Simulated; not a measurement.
Consider the hydrogenolysis of the Si–C bond: `BC[SiH](C)Cl` + H₂ → `C[SiH2]Cl` + `BC`.

Computed with an electronic-structure code on PBE0-D4/def2-TZVP structures; ΔE is electronic, products minus reactants. CCSD(T)/CBS adds triple-zeta CCSD(T) − MP2 to the extrapolated MP2 energy (def2 sets, frozen cores). This one scheme is used for every species. Functionals use def2-TZVPP. B3LYP here is the variant with VWN-RPA as its local correlation; programs differ in this. One conformer a species, not always the lowest.

Problem. Is it downhill or uphill in electronic energy at CCSD(T)/CBS, and by how much? (An estimate is asked.)

Solution. The calculation gave: Uphill: ΔE = +0.8 kcal/mol.

Problem. What do these levels give: PBE-D4, B3LYP-D4, ωB97X-V, ωB97M-V, B2PLYP, PBE, r2SCAN, HF/def2-TZVPP, MP2/def2-TZVPP, HF/def2-QZVPP, MP2/def2-QZVPP, SCS-MP2/def2-QZVPP? (Estimate.)

Solution. The calculation gave: PBE-D4 1.5, B3LYP-D4 -0.1, ωB97X-V -0.4, ωB97M-V 0.6, B2PLYP -1.7, PBE -0.8, r2SCAN 0.6, HF/def2-TZVPP -7.4, MP2/def2-TZVPP 2.2, HF/def2-QZVPP -7.5, MP2/def2-QZVPP 2.4, SCS-MP2/def2-QZVPP 0.2 kcal/mol.

Largest T1 diagnostic among the species: 0.010.

In def2-TZVPP, CCSD(T) changes the Hartree–Fock value by +7.8 kcal/mol (the triples alone add +1.5 kcal/mol) and MP2 changes it by +9.6 kcal/mol. The D4 term adds +3.7 kcal/mol with B3LYP and +2.1 kcal/mol with PBE0; it sums over pairs of atoms, weighted by their polarisabilities, and B3LYP, whose exchange is more repulsive, gets the larger term.

Wall times of runs on species here (2 to 13 atoms): PBE-D4/def2-TZVPP single point (4 runs), 0.1 to 3.5 s each on 2 to 4 threads; PBE0-D4/def2-TZVP vibrational analysis (3 runs), 0.15 to 74 s each on 2 threads. The processor was Arm Neoverse V1 (where recorded). Some hosts were shared, so the times are rough. The program was a development build.
